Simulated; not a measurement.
A made-up structure of C3HB, singlet:

| atom | x (Å) | y (Å) | z (Å) |
| --- | --- | --- | --- |
| B1 | 0.3272 | -0.1787 | 1.4312 |
| C2 | -0.9689 | -0.7911 | 0.2490 |
| C3 | 0.0244 | 0.0044 | -0.1189 |
| C4 | 0.9280 | 0.7132 | -0.5603 |
| H5 | 1.7079 | 1.3237 | -0.9516 |

It is relaxed with PBE-D4/def2-SVP and then PBE0-D4/def2-TZVP. Atoms count as bonded within 1.22 times the sum of their covalent radii (H–H: 0.88 Å). The end point is not checked to be a true minimum.

Task: Does its bonding change? (Judge from chemistry; the calculation decides.)

Result: Computed: Yes. Formed: none; broken: B1–C3.

Where it ends: The first stage lowers the energy by 2.11 eV in 18 steps. It ends as C₃HB ([B][C][C][CH]):
```tsv
atom	x (Å)	y (Å)	z (Å)
B1	-0.7449	-0.9463	1.9251
C2	-0.4381	-0.5406	0.5994
C3	0.3870	0.2147	-0.1101
C4	1.1011	0.8841	-0.8556
H5	1.7135	1.4597	-1.5095
```

Labels in which every atom is bracketed show which atoms are joined, not bond orders.

For scale, one of the runs: PBE0-D4/def2-TZVP relaxation, 130 basis functions, launched by `dft run in.yaml --threads 2 --pin off --events-out ev --progress --plain --max-ram 4352MiB`. The run took about 19 s on 2 CPU threads of an Arm Neoverse V1 (shared host).
